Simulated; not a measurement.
Problem. All-electron atom: Am IV in [Rn] 5f6. Calculated with a radial shooting solver on a logarithmic mesh with Libxc functionals: Dirac Kohn-Sham, LDA (Slater exchange, Perdew-Wang correlation), spin-unpolarised, spherical densities, point nucleus; open shells fill j = l - 1/2 first. Some entries of the table are withheld. Estimate them.

orbital,occ.,eigenvalue (hartree),<1/r> (bohr^-1)
1s1/2,2,-4603.674,130.6
2s1/2,2,-871.1731,33.22
2p1/2,2,-840.8553,33.09
2p3/2,4,-675.6912,23.65
3s1/2,2,-222.8658,(1)
3p1/2,2,-209.1067,(2)
3p3/2,4,-170.7295,(3)
3d3/2,4,-149.2487,9.319
3d5/2,6,-141.6077,8.832
4s1/2,2,-58.52635,5.159
4p1/2,2,-52.27969,5.043
4p3/2,4,-42.10151,4.180
4d3/2,4,-32.25005,4.006
4d5/2,6,-30.39987,3.834
4f5/2,6,-17.41952,(4)
4f7/2,8,-16.92395,(5)
5s1/2,2,-13.93690,2.316
5p1/2,2,(6),2.202
5p3/2,4,(7),1.877
5d3/2,4,-5.30330,1.656
5d5/2,6,-4.92813,1.590
6s1/2,2,-2.84530,0.9768
6p1/2,2,(8),0.8695
6p3/2,4,(9),0.7370
5f5/2,6,-1.09926,1.073
5f7/2,0,-1.05267,1.045

Solution. 
(1) 3s1/2 <1/r> (bohr^-1): 12.03
(2) 3p1/2 <1/r> (bohr^-1): 11.91
(3) 3p3/2 <1/r> (bohr^-1): 9.412
(4) 4f5/2 <1/r> (bohr^-1): 3.581
(5) 4f7/2 <1/r> (bohr^-1): 3.517
(6) 5p1/2 eigenvalue (hartree): -11.44932
(7) 5p3/2 eigenvalue (hartree): -8.92898
(8) 6p1/2 eigenvalue (hartree): -2.10940
(9) 6p3/2 eigenvalue (hartree): -1.68909

Cost: the run behind this needed 0.2 s of wall time on one thread of Arm Neoverse V2. The host was shared with other jobs.
